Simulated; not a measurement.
No59+, 43 electrons, occupied as [Kr] 4d7.

Method: scalar-relativistic Kohn-Sham, PBE, spin-polarised, spherical densities, finite nucleus; open shells are filled with parallel spins first (spin-orbit coupling, left out, can overturn this in heavy ions); Fermi nuclear charge, rms radius 5.9 fm (estimated from 0.836 A^(1/3) + 0.57 fm); computed with a radial shooting solver on a logarithmic mesh with Libxc functionals.

Energy parts (eV):
part                       energy
total                  -920495.38
kinetic                1154138.35
electron-nucleus      -2235921.20
Hartree                 173070.39
exchange-correlation    -11782.92

Orbitals (lengths in bohr, moments of r in powers of bohr; r(max) is where P^2 peaks; r(90%) holds 90 % of the orbital's charge):
orbital  occ.  eigenvalue (eV)      <r^2>  r(90%)      <r>    r(max)
1s up       1        -153235.4  0.0001927  0.0218  0.01161  0.006633
1s down     1        -153235.3  0.0001927  0.0218  0.01161  0.006633
2s up       1        -32507.35   0.002836  0.0765  0.04869   0.04084
2s down     1        -32502.41   0.002836  0.0765  0.04868   0.04084
2p up       3        -26550.72   0.002704  0.0769  0.04690   0.03612
2p down     3        -26546.27   0.002703  0.0769  0.04689   0.03612
3s up       1        -10824.59    0.01793   0.184   0.1250    0.1161
3s down     1        -10822.06    0.01792   0.184   0.1250    0.1161
3p up       3        -9195.071    0.01998   0.196   0.1312    0.1214
3p down     3        -9192.294    0.01997   0.196   0.1312    0.1214
3d up       5        -8031.351    0.01668   0.184   0.1198   0.09962
3d down     5        -8027.062    0.01668   0.184   0.1197   0.09966
4s up       1        -4936.228    0.07230   0.359   0.2533    0.2487
4s down     1        -4924.727    0.07232   0.359   0.2534    0.2487
4p up       3        -4350.992    0.08298   0.387   0.2706    0.2666
4p down     3        -4339.747    0.08305   0.387   0.2707    0.2666
4d up       5        -3889.883    0.08334   0.393   0.2699    0.2629
4d down     2        -3878.547    0.08345   0.393   0.2700    0.2629

The highest occupied level is 4d down at -3878.5 eV. The electron density at the nucleus is 1.635e+07 e/bohr^3 (large components only). The density falls to 0.001 e/bohr^3 at r = 0.77 bohr. The spin density at the nucleus is -200.6 e/bohr^3 (1s -21.2, 2s -222.7, 3s 43.2, 4s 0.2).

The calculation behind this took 0.2 s on one thread (processor not recorded).
